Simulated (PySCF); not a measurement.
Run record for `C#[C][GeH2][SiH3]`: B97-D/6-31G, TDA, 3 singlets.

Method: TDA B97-D/6-31G, vertical, gas phase, core orbitals frozen in the response (PySCF 2.14.0, density-fitted response routines). Geometry: GFN2-xTB. A driver script takes a list of jobs; this job's settings line and coordinates (Å) are shown.

Command:
```bash
OMP_NUM_THREADS=1 python probes_run.py task.json out
```

Input:
```
{"job": {"kind": "uv", "xc": "B97-D", "basis": "6-31G", "nstates": 3, "ntriplets": 0, "tda": true}, "charge": 0, "multiplicity": 1}
C      2.027861    -1.802549     0.666232
C      1.466564    -0.820848     0.254834
Ge     0.511187     0.695205    -0.383008
Si    -1.798573     0.506470    -0.068172
H      2.530074    -2.657081     1.023334
H      0.975181     0.827463    -1.815170
H      1.186266     1.859290     0.304090
H     -2.282536    -0.738666    -0.663708
H     -2.116742     0.505230     1.359616
H     -2.490400     1.630142    -0.700575
```

Problem. Predict the output.

Solution. 
```
coarse grid: 39024 points
cycle   1  E = -2446.7421796238  dE = -3.801e-01  |g| = 3.725e-01  |ddm| = 3.086e+00
cycle   2  E = -2446.7094647240  dE =  3.271e-02  |g| = 4.833e-01  |ddm| = 1.166e+00
cycle   3  E = -2446.7785168250  dE = -6.905e-02  |g| = 1.501e-01  |ddm| = 7.785e-01
cycle   4  E = -2446.7835340630  dE = -5.017e-03  |g| = 5.232e-02  |ddm| = 1.663e-01
cycle   5  E = -2446.7843189018  dE = -7.848e-04  |g| = 1.051e-02  |ddm| = 6.489e-02
cycle   6  E = -2446.7843388350  dE = -1.993e-05  |g| = 1.441e-03  |ddm| = 9.787e-03
cycle   7  E = -2446.7843394908  dE = -6.558e-07  |g| = 3.338e-04  |ddm| = 2.890e-03
final grid: 79616 points
cycle   8  E = -2446.7843126224  dE = -3.393e-08  |g| = 5.037e-04  |ddm| = 2.072e-03
cycle   9  E = -2446.7843125966  dE =  2.585e-08  |g| = 6.600e-04  |ddm| = 1.652e-03
cycle  10  E = -2446.7843126723  dE = -7.567e-08  |g| = 2.135e-04  |ddm| = 8.944e-04
cycle  11  E = -2446.7843126843  dE = -1.207e-08  |g| = 2.860e-05  |ddm| = 1.977e-04
cycle  12  E = -2446.7843126846  dE = -2.551e-10  |g| = 1.517e-06  |ddm| = 4.065e-05
converged SCF energy = -2446.7843126846

Static polarisability (au): isotropic 67.005, principal 48.946 62.574 89.494

Singlet excitations
state   eV       nm        f      main configurations
  1   6.1469    201.7   0.00000   H-1->L 0.99
  2   6.3729    194.5   0.05839   H->L 0.66, H-1->L+1 0.27
  3   6.4203    193.1   0.00374   H->L+1 0.90
```

The SCF starts on a coarse grid where the log names one; the energy can jump when the final grid takes over, and dE then counts from the start density on the new grid. H and L stand for HOMO and LUMO; the number after each pair is its weight.

Problem. How does the lowest singlet excitation compare with the HOMO–LUMO gap?

Solution. HOMO -6.45 eV and LUMO -0.39 eV give a gap of 6.06 eV; S1 at 6.15 eV lies 0.09 eV above it.

Problem. Which computed singlet has the largest oscillator strength, and what do all of them sum to?

Solution. State 2 at 6.37 eV (195 nm), f = 0.058; the 3 states sum to 0.062.

In short: SCF converged in 12 cycles with 70 basis and 686 fitting functions; HOMO -6.45 eV, LUMO -0.39 eV; lowest singlet 6.15 eV; mean polarisability 67.0 au.

 The B97-D/6-31G calculation is non-relativistic and has no spin–orbit coupling, an omission that weighs most on germanium.

Rough CPU time on one thread of a shared machine: about 20 s.

Note: B97-D ran without an empirical dispersion term, which enters the total energy and its gradient alone.

Run time: the PySCF run behind this (10 atoms in its input) took 20 s (wall time) on one thread (processor not recorded).
